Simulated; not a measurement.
C44H42, a nanocrystal cut from cubic diamond: single points at one geometry.

```yaml
crystal:
  periodic: [false, false, false]
  atoms:
    - {symbol: C, position_ang: [-3.127768, -1.328710, 1.330533]}
    - {symbol: C, position_ang: [-1.334324, -3.124521, 1.332493]}
    - {symbol: C, position_ang: [-1.348105, -1.346760, -0.449741]}
    - {symbol: C, position_ang: [-1.334101, -1.328989, 3.126076]}
    - {symbol: C, position_ang: [-1.328814, 0.432823, -2.225869]}
    - {symbol: C, position_ang: [-3.122960, 0.437587, -0.437698]}
    - {symbol: C, position_ang: [-1.347884, 0.451369, 1.346424]}
    - {symbol: C, position_ang: [-1.328621, 2.225519, -0.435142]}
    - {symbol: C, position_ang: [0.433496, -1.331785, -2.223914]}
    - {symbol: C, position_ang: [0.433932, -3.123930, -0.433755]}
    - {symbol: C, position_ang: [0.448133, -1.346953, 1.348385]}
    - {symbol: C, position_ang: [2.224279, -1.331989, -0.431189]}
    - {symbol: C, position_ang: [0.449612, 0.444751, -4.007704]}
    - {symbol: C, position_ang: [0.465999, 2.226838, -2.229346]}
    - {symbol: C, position_ang: [2.229925, 0.460645, -2.227428]}
    - {symbol: C, position_ang: [0.448836, 0.447746, -0.448300]}
    - {symbol: C, position_ang: [0.433883, 2.225317, 1.329270]}
    - {symbol: C, position_ang: [2.224467, 0.432430, 1.331286]}
    - {symbol: C, position_ang: [2.230123, 2.226651, -0.463347]}
    - {symbol: C, position_ang: [0.434290, 0.437142, 3.123439]}
    - {symbol: C, position_ang: [0.450021, 4.007154, -0.449205]}
    - {symbol: C, position_ang: [4.008286, 0.444214, -0.445222]}
    - {symbol: C, position_ang: [-4.008290, -0.444175, 0.445312]}
    - {symbol: C, position_ang: [-0.449978, -4.007153, 0.449160]}
    - {symbol: C, position_ang: [-2.224486, -0.432414, -1.331274]}
    - {symbol: C, position_ang: [-0.433899, -2.225297, -1.329296]}
    - {symbol: C, position_ang: [-0.434305, -0.437117, -3.123435]}
    - {symbol: C, position_ang: [-2.230148, -2.226678, 0.463319]}
    - {symbol: C, position_ang: [-2.229905, -0.460688, 2.227412]}
    - {symbol: C, position_ang: [-0.465989, -2.226873, 2.229312]}
    - {symbol: C, position_ang: [-0.448846, -0.447754, 0.448293]}
    - {symbol: C, position_ang: [-0.449648, -0.444762, 4.007681]}
    - {symbol: C, position_ang: [-0.448139, 1.346943, -1.348388]}
    - {symbol: C, position_ang: [-2.224277, 1.331987, 0.431196]}
    - {symbol: C, position_ang: [-0.433521, 1.331791, 2.223898]}
    - {symbol: C, position_ang: [-0.433935, 3.123949, 0.433724]}
    - {symbol: C, position_ang: [1.347894, -0.451369, -1.346429]}
    - {symbol: C, position_ang: [1.328627, -2.225518, 0.435116]}
    - {symbol: C, position_ang: [1.328815, -0.432819, 2.225875]}
    - {symbol: C, position_ang: [3.122950, -0.437571, 0.437727]}
    - {symbol: C, position_ang: [1.334122, 1.328949, -3.126104]}
    - {symbol: C, position_ang: [1.334322, 3.124489, -1.332520]}
    - {symbol: C, position_ang: [3.127779, 1.328703, -1.330529]}
    - {symbol: C, position_ang: [1.348082, 1.346755, 0.449729]}
    - {symbol: H, position_ang: [-3.762336, -1.969504, 1.972020]}
    - {symbol: H, position_ang: [-1.976620, -3.757439, 1.974113]}
    - {symbol: H, position_ang: [-1.976443, -1.969822, 3.759747]}
    - {symbol: H, position_ang: [-1.968457, 1.076636, -2.863099]}
    - {symbol: H, position_ang: [-3.752850, 1.080623, -1.081390]}
    - {symbol: H, position_ang: [-1.968275, 2.862099, -1.079581]}
    - {symbol: H, position_ang: [1.077171, -1.972898, -2.859803]}
    - {symbol: H, position_ang: [1.076887, -3.755362, -1.076009]}
    - {symbol: H, position_ang: [2.860804, -1.973140, -1.074187]}
    - {symbol: H, position_ang: [-0.178522, 1.072856, -4.664769]}
    - {symbol: H, position_ang: [1.077461, -0.184762, -4.663694]}
    - {symbol: H, position_ang: [-0.179097, 2.864330, -2.867453]}
    - {symbol: H, position_ang: [2.867303, -0.185933, -2.864171]}
    - {symbol: H, position_ang: [1.077744, 2.861806, 1.969591]}
    - {symbol: H, position_ang: [2.861134, 1.076088, 1.971644]}
    - {symbol: H, position_ang: [2.867648, 2.864044, 0.182459]}
    - {symbol: H, position_ang: [1.077343, 1.080001, 3.754155]}
    - {symbol: H, position_ang: [-0.178099, 4.663636, -1.077927]}
    - {symbol: H, position_ang: [1.077995, 4.663737, 0.179564]}
    - {symbol: H, position_ang: [4.664629, -0.185473, -1.072529]}
    - {symbol: H, position_ang: [4.664995, 1.072031, 0.183570]}
    - {symbol: H, position_ang: [-4.665122, -1.071951, -0.183387]}
    - {symbol: H, position_ang: [-4.664490, 0.185607, 1.072679]}
    - {symbol: H, position_ang: [-1.077903, -4.663789, -0.179593]}
    - {symbol: H, position_ang: [0.178181, -4.663582, 1.077903]}
    - {symbol: H, position_ang: [-2.861123, -1.076067, -1.971650]}
    - {symbol: H, position_ang: [-1.077751, -2.861830, -1.969578]}
    - {symbol: H, position_ang: [-1.077367, -1.079984, -3.754124]}
    - {symbol: H, position_ang: [-2.867695, -2.864043, -0.182478]}
    - {symbol: H, position_ang: [-2.867277, 0.185863, 2.864190]}
    - {symbol: H, position_ang: [0.179126, -2.864375, 2.867396]}
    - {symbol: H, position_ang: [-1.077543, 0.184737, 4.663639]}
    - {symbol: H, position_ang: [0.178486, -1.072811, 4.664797]}
    - {symbol: H, position_ang: [-2.860761, 1.973168, 1.074204]}
    - {symbol: H, position_ang: [-1.077171, 1.972916, 2.859801]}
    - {symbol: H, position_ang: [-1.076882, 3.755421, 1.075944]}
    - {symbol: H, position_ang: [1.968252, -2.862153, 1.079538]}
    - {symbol: H, position_ang: [1.968460, -1.076610, 2.863130]}
    - {symbol: H, position_ang: [3.752769, -1.080640, 1.081455]}
    - {symbol: H, position_ang: [1.976432, 1.969788, -3.759790]}
    - {symbol: H, position_ang: [1.976644, 3.757365, -1.974156]}
    - {symbol: H, position_ang: [3.762356, 1.969468, -1.972045]}
basis:
  gaussian: {orbitals: def2-SVP, fitting: {mean_field: def2-universal-jkfit}, initial_orbitals: start.molden}
hamiltonian: {xc: pbe, dispersion: d4}
scf: {omitted_lower_state_checks: [starts]}
output: {orbitals: {seedname: orbitals}}
```

The file start.molden holds the orbitals of an earlier run on this structure, at another level or in another basis.

```sh
$ dft run in.yaml --threads 4 --pin off --events-out ev --progress --plain --max-ram 46080MiB --backend cuda --devices 0, --max-vram 37GiB
```

Output, abridged:

```
Functional definition: PBE
4056 factors; integrals over basis functions are off by at most 1.8e-1 eV
mean field evaluation 1: about -46226.3255 eV, gradient 1.9e1 eV
mean field evaluation 2: about -46226.9588 eV, gradient 5.0e-1 eV
mean field evaluation 4: about -46227.1159 eV, gradient 2.0e-3 eV
mean field -46227.11590079 eV, -1698.8151754894 hartree, gradient 1.6e-5 eV, S^2 0.000000; 0 other end points of the search recorded, 0 dependent functions left out
reference -46227.11596742 eV, -1698.8151779382 hartree; 153, 153 occupied and 673, 673 virtual orbitals, 4056 factors
Total energy: -46232.74531281 eV, -1699.0220525653 hartree
Checks for a lower state left out: starts
```

Hardware: 4 threads of AMD EPYC 7R13 on a shared host and a share (37 GiB) of an NVIDIA H100 80GB HBM3. Wall time 5.5 s, peak host memory 1.2 GiB.

The first input with `hamiltonian: {xc: pbe0, dispersion: d4}`, `output: {forces: true, orbitals: {seedname: orbitals}}` (abridged; 10 s):

```
Functional definition: PBE0
mean field -46235.59337235 eV, -1699.1267168232 hartree, gradient 7.6e-6 eV, S^2 0.000000
Total energy: -46240.56200729 eV, -1699.3093107891 hartree
Atom 0 force     0.090061     0.056720    -0.057682 eV/Å
Atom 1 force     0.057325     0.089933    -0.057462 eV/Å
Atom 2 force     0.033425     0.032641     0.020164 eV/Å
Atom 3 force     0.056942     0.057210    -0.089514 eV/Å
Atom 4 force     0.080603    -0.051274     0.087687 eV/Å
Atom 5 force     0.090286    -0.058562     0.058005 eV/Å
Atom 6 force     0.032668    -0.020538    -0.032953 eV/Å
Atom 7 force     0.080903    -0.087495     0.051646 eV/Å
Atom 8 force    -0.050908     0.081798     0.087484 eV/Å
Atom 9 force    -0.058223     0.091087     0.057537 eV/Å
Atom 10 force    -0.020050     0.033181    -0.033503 eV/Å
Atom 11 force    -0.087211     0.081530     0.050796 eV/Å
Atom 12 force     0.000480     0.000708     0.130757 eV/Å
Atom 13 force     0.045957    -0.082394     0.082875 eV/Å
Atom 14 force    -0.082172     0.046513     0.082802 eV/Å
Atom 15 force    -0.015260    -0.015288     0.015071 eV/Å
Atom 16 force    -0.051167    -0.087870    -0.081277 eV/Å
Atom 17 force    -0.087194    -0.051167    -0.081556 eV/Å
Atom 18 force    -0.082112    -0.082677    -0.046104 eV/Å
Atom 19 force    -0.058239    -0.058393    -0.091006 eV/Å
Atom 20 force    -0.000088    -0.130722     0.000129 eV/Å
Atom 21 force    -0.130256     0.000627    -0.000655 eV/Å
Atom 22 force     0.130567    -0.000293     0.000273 eV/Å
Atom 23 force    -0.000271     0.130579     0.000495 eV/Å
Atom 24 force     0.087383     0.051141     0.081407 eV/Å
Atom 25 force     0.051071     0.087347     0.081806 eV/Å
Atom 26 force     0.058046     0.057672     0.090822 eV/Å
Atom 27 force     0.082584     0.083222     0.046546 eV/Å
Atom 28 force     0.082335    -0.045943    -0.082425 eV/Å
Atom 29 force    -0.045983     0.082422    -0.082429 eV/Å
Atom 30 force     0.015486     0.015204    -0.015061 eV/Å
Atom 31 force     0.000067    -0.000307    -0.130557 eV/Å
Atom 32 force     0.020595    -0.033106     0.033065 eV/Å
Atom 33 force     0.087622    -0.080904    -0.051052 eV/Å
Atom 34 force     0.051732    -0.081408    -0.087233 eV/Å
Atom 35 force     0.058583    -0.090669    -0.058038 eV/Å
Atom 36 force    -0.033353     0.020029     0.032932 eV/Å
Atom 37 force    -0.081235     0.087262    -0.051123 eV/Å
Atom 38 force    -0.081188     0.051559    -0.087321 eV/Å
Atom 39 force    -0.090897     0.057931    -0.058048 eV/Å
Atom 40 force    -0.057360    -0.057401     0.089613 eV/Å
Atom 41 force    -0.057108    -0.089968     0.056738 eV/Å
Atom 42 force    -0.090165    -0.057292     0.057514 eV/Å
Atom 43 force    -0.033256    -0.032548    -0.020007 eV/Å
Atom 44 force     0.041434     0.046303    -0.045899 eV/Å
Atom 45 force     0.046201     0.041085    -0.046305 eV/Å
Atom 46 force     0.046324     0.046152    -0.041140 eV/Å
Atom 47 force     0.049643    -0.054179     0.049985 eV/Å
Atom 48 force     0.040371    -0.046231     0.046430 eV/Å
Atom 49 force     0.049598    -0.049864     0.054179 eV/Å
Atom 50 force    -0.054132     0.049723     0.049824 eV/Å
Atom 51 force    -0.046357     0.040328     0.046215 eV/Å
Atom 52 force    -0.049865     0.049540     0.053944 eV/Å
Atom 53 force     0.032308    -0.032801     0.029939 eV/Å
Atom 54 force    -0.032559     0.032231     0.029844 eV/Å
Atom 55 force     0.057319    -0.049920     0.049930 eV/Å
Atom 56 force    -0.049871     0.057477     0.049677 eV/Å
Atom 57 force    -0.054261    -0.049597    -0.049524 eV/Å
Atom 58 force    -0.050075    -0.054133    -0.049521 eV/Å
Atom 59 force    -0.050002    -0.049963    -0.057481 eV/Å
Atom 60 force    -0.046262    -0.046268    -0.040447 eV/Å
Atom 61 force     0.032305    -0.029917     0.032619 eV/Å
Atom 62 force    -0.032447    -0.029860    -0.032276 eV/Å
Atom 63 force    -0.030012     0.032324     0.032566 eV/Å
Atom 64 force    -0.030237    -0.032412    -0.032159 eV/Å
Atom 65 force     0.030253     0.032523     0.031917 eV/Å
Atom 66 force     0.029901    -0.032620    -0.032582 eV/Å
Atom 67 force     0.032273     0.029817     0.032193 eV/Å
Atom 68 force    -0.032389     0.029879    -0.032684 eV/Å
Atom 69 force     0.049716     0.054025     0.049442 eV/Å
Atom 70 force     0.054180     0.049737     0.049286 eV/Å
Atom 71 force     0.046117     0.046184     0.040267 eV/Å
Atom 72 force     0.049953     0.049771     0.057331 eV/Å
Atom 73 force     0.049876    -0.057405    -0.049750 eV/Å
Atom 74 force    -0.057451     0.049987    -0.049914 eV/Å
Atom 75 force     0.032524    -0.032179    -0.029841 eV/Å
Atom 76 force    -0.032272     0.032661    -0.029989 eV/Å
Atom 77 force     0.049761    -0.049621    -0.053968 eV/Å
Atom 78 force     0.053964    -0.049793    -0.049961 eV/Å
Atom 79 force     0.046319    -0.040428    -0.046122 eV/Å
Atom 80 force    -0.049576     0.050131    -0.054177 eV/Å
Atom 81 force    -0.049710     0.054153    -0.050139 eV/Å
Atom 82 force    -0.040067     0.046385    -0.046544 eV/Å
Atom 83 force    -0.046086    -0.046094     0.041108 eV/Å
Atom 84 force    -0.046211    -0.040965     0.046357 eV/Å
Atom 85 force    -0.041525    -0.046261     0.046211 eV/Å
Dipole moment:    -0.000007    -0.000004    -0.000005 e Å
Checks for a lower state left out: starts
```

As the first input, with `hamiltonian: {xc: r2scan, dispersion: d4}` (abridged; 7.5 s):

```
Functional definition: r2SCAN
mean field -46261.56316234 eV, -1700.0810890021 hartree, gradient 1.2e-5 eV, S^2 0.000000
Total energy: -46263.40171594 eV, -1700.1486546007 hartree
Checks for a lower state left out: starts
```

Geometry: r2SCAN-D4/def2-SVP.

Single mean-field runs in def2-SVP are fitted with def2-universal-jkfit.
